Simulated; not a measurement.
The radium ion Ra4+, 84 electrons, occupied as [Hg] 6p4.

Method: scalar-relativistic Kohn-Sham, SCAN, spin-unpolarised, spherical densities, finite nucleus; meta-GGA in the generalised Kohn-Sham scheme; Fermi nuclear charge, rms radius 5.7211 fm; computed with a radial shooting solver on a logarithmic mesh with Libxc functionals.

Energy parts (hartree):
| part | energy |
|---|---|
| total | -24963.3145 |
| kinetic | 28831.3162 |
| electron-nucleus | -62642.2224 |
| Hartree | 9284.1933 |
| exchange-correlation | -436.6015 |

Orbitals (lengths in bohr, moments of r in powers of bohr; r(max) is where P^2 peaks):
orbital  occ.  eigenvalue (hartree)    r(max)
1s          2             -3832.053  0.008783
2s          2             -706.6625   0.05162
2p          6             -595.7475   0.04363
3s          2             -176.8956    0.1457
3p          6             -145.5875    0.1474
3d         10             -116.4184    0.1205
4s          2             -44.73145    0.3259
4p          6             -34.44425    0.3460
4d         10             -23.39232    0.3501
4f         14             -11.49334    0.3084
5s          2             -10.41456    0.6892
5p          6              -7.34750    0.7653
5d         10              -3.94617    0.8770
6s          2              -2.59479     1.499
6p          4              -1.84846     1.781

The highest occupied level is 6p at -50.299 eV. Summed over all electrons, <r^2> = 45.40 bohr^2, which gives a Langevin (diamagnetic) susceptibility term of -36 x 10^-6 cm^3/mol. For comparison, the ionisation energy in NIST's Atomic Spectra Database is 53 eV (theoretical). In exact Kohn-Sham theory the highest level is minus the ionisation energy, but local and semilocal functionals leave it too shallow, through self-interaction and a potential that decays too fast; potentials with the right tail come closer. The density falls to 0.001 e/bohr^3 at r = 3.55 bohr. The electron density at the nucleus is 4.846e+06 e/bohr^3 (large components only).

Beside tabulated values, note that spin-unpolarised runs miss the spin-polarisation part of the exchange energy of open shells, and scalar-relativistic runs lack spin-orbit coupling.

Run time: the calculation behind this needed 0.37 s on one thread (processor not recorded).
